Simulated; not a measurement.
All-electron atom: Cf V in [Rn] 5f8. Calculated with a radial shooting solver on a logarithmic mesh with Libxc functionals: Dirac Kohn-Sham, exchange-only PBE, spin-unpolarised, spherical densities, finite nucleus; open shells are shared between the two j in proportion to 2j + 1; Fermi nuclear charge, rms radius 5.84 fm (estimated from 0.836 A^(1/3) + 0.57 fm).

Normalised radial functions P(r) = r R(r) (large component), r in bohr:

r	5d3/2	5f5/2
0.00191	0.0004	0.0000
0.002548	0.0008	0.0000
0.003425	0.0016	0.0000
0.004568	0.0031	0.0000
0.006142	0.0062	0.0000
0.008192	0.0121	0.0001
0.01101	0.0238	0.0003
0.01481	0.0463	0.0010
0.01975	0.0861	0.0025
0.02655	0.1557	0.0067
0.03541	0.2593	0.0167
0.04761	0.3965	0.0401
0.06351	0.5180	0.0876
0.08538	0.5322	0.1772
0.1148	0.3079	0.3148
0.1531	-0.1625	0.4663
0.2058	-0.6612	0.5502
0.2745	-0.7150	0.4378
0.3691	-0.0792	0.0561
0.4923	0.8390	-0.4728
0.6619	1.3453	-0.9186
0.8899	1.1127	-1.0437
1.187	0.5787	-0.8706
1.596	0.1837	-0.5616
2.128	0.0354	-0.2866
2.862	0.0033	-0.1066
3.817	0.0001	-0.0272
5.131	0.0000	-0.0037

5d3/2: eigenvalue -178.82 eV, 2 radial nodes at r = 0.140, 0.379 bohr, <r> = 0.755 bohr, 90 % of the charge inside 1.09 bohr. 5f5/2: eigenvalue -48.160 eV, 1 radial node at r = 0.381 bohr, <r> = 1.07 bohr, 90 % of the charge inside 1.68 bohr.

Timing: the run behind this needed 0.22 s (wall time) on one thread (processor not recorded).
